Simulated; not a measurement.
`[CH3][Y]([F])[Cl]` + H₂O → `[OH][Y]([F])[Cl]` + CH₄ at 600 K and 1 bar (formal hydrolysis of a Y–C bond).

Calculated with an electronic-structure code (gas phase, PBE0-D4/def2-TZVP geometries, no zero-point term in ΔE). CBS: MP2 limit from def2 TZ/QZ plus the TZ coupled-cluster correction, frozen cores. This one scheme is used for every species. Elements past krypton have def2 core potentials. For Y outer-core shells are correlated without core-valence functions, which leaves a few kJ/mol of doubt a bond. Each species was taken in one conformer, which may not be the lowest.

| species | CCSD(T)/CBS energy (Eh) | H − E (kJ/mol) | S (J/(mol·K)) |
| --- | --- | --- | --- |
| `[CH3][Y]([F])[Cl]` | -637.84701 | 148.2 | 469.6 |
| H₂O | -76.37941 | 76.8 | 212.8 |
| `[OH][Y]([F])[Cl]` | -673.84260 | 86.5 | 417.1 |
| CH₄ | -40.46206 | 140.4 | 215.7 |

H − E and S are ideal-gas, rigid-rotor, harmonic terms from PBE0-D4/def2-TZVP, for one conformer and one mirror image of each species. 1 Eh = 2625.50 kJ/mol, R = 8.31446 J/(mol·K).

By hand: ΔE, ΔH, ΔS and ΔG.

ΔE = (-673.84260) + (-40.46206) − (-637.84701) − (-76.37941) = -0.07824 Eh = -205.4 kJ/mol. Δ(H − E) = 86.5 + 140.4 − 148.2 − 76.8 = 1.9, so ΔH = -203.5 kJ/mol. ΔS = 417.1 + 215.7 − 469.6 − 212.8 = -49.6 J/(mol·K). ΔG = -203.5 − 600 × (-49.6)/1000 = -173.7 kJ/mol.

By hand: the equilibrium constant, and the temperature at which ΔG would vanish if ΔH and ΔS stayed fixed.

log₁₀ K = −ΔG/(RT ln 10) = 15.1. ΔG = 0 at ΔH/ΔS = 4103 K, far beyond where these terms or the molecules hold.

ΔH outweighs TΔS. A doubt of 5 kJ/mol in ΔE shifts log₁₀ K by 0.4 here. Other conformers and mirror images would add mixing entropy, several J/(mol·K) or more a flexible species. Modes under 60 cm⁻¹, often nearly free rotors, make the harmonic entropy too high. These are equilibria of isolated gas molecules and say nothing of rates. Largest T1 diagnostic: 0.013 (customary marks: 0.02 for closed shells, 0.045 for open ones).

Wall times of runs on species here (3 to 7 atoms): PBE0-D4/def2-TZVP relaxation (4 runs), 0.8 to 49 s each; PBE0-D4/def2-TZVP vibrational analysis (4 runs), 0.8 to 95 s each. They ran on 2 to 4 threads of AMD EPYC 7R13 (where recorded). Some hosts were shared, so the times are rough. The program was a development build.
